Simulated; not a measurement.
No79+, configuration [Ar] 3d5. All-electron calculation, scalar-relativistic Kohn-Sham, HCTH/407, spin-polarised, spherical densities, point nucleus; open shells are filled with parallel spins first (spin-orbit coupling, left out, can overturn this in heavy ions). Program: a radial shooting solver on a logarithmic mesh with Libxc functionals.

Local quantities along the radius. ELF = 1/(1 + alpha^2) is the electron localisation function; alpha = (tau - tau_W)/tau_unif compares the Pauli kinetic energy density with that of the uniform gas (summed over spins); s = |grad rho|/(2 (3 pi^2)^(1/3) rho^(4/3)) is the reduced gradient. tau is taken from the large components.

r (bohr),ELF,alpha,s
0.001106,1.000,0.01957,0.9262
0.001395,0.999,0.02329,0.8429
0.001759,0.999,0.02850,0.7799
0.002218,0.999,0.03610,0.7353
0.002797,0.998,0.04770,0.7076
0.003528,0.996,0.06630,0.6962
0.004449,0.991,0.09789,0.7006
0.00561,0.977,0.1549,0.7197
0.007075,0.935,0.2635,0.7490
0.008923,0.816,0.4742,0.7738
0.01125,0.583,0.8466,0.7559
0.01419,0.375,1.290,0.6397
0.0179,0.346,1.376,0.4421
0.02257,0.498,1.004,0.3084
0.02846,0.701,0.6529,0.3122
0.0359,0.788,0.5185,0.4079
0.04527,0.718,0.6269,0.5418
0.05709,0.440,1.129,0.6050
0.072,0.296,1.544,0.3993
0.0908,0.535,0.9322,0.2425
0.1145,0.780,0.5316,0.3816
0.1444,0.811,0.4820,0.6988
0.1821,0.672,0.6994,1.321
0.2297,0.277,1.617,2.820
0.2896,0.025,6.272,7.361
0.3653,0.000,45.18,25.45
0.4606,0.000,694.6,126.3

On this mesh the ELF has minima near r = 0.016, 0.072 bohr, which separate the shells, and maxima near 0.036 (0.79), 0.13 (0.82).

The run behind this needed 0.19 s of wall time on one thread (processor not recorded).
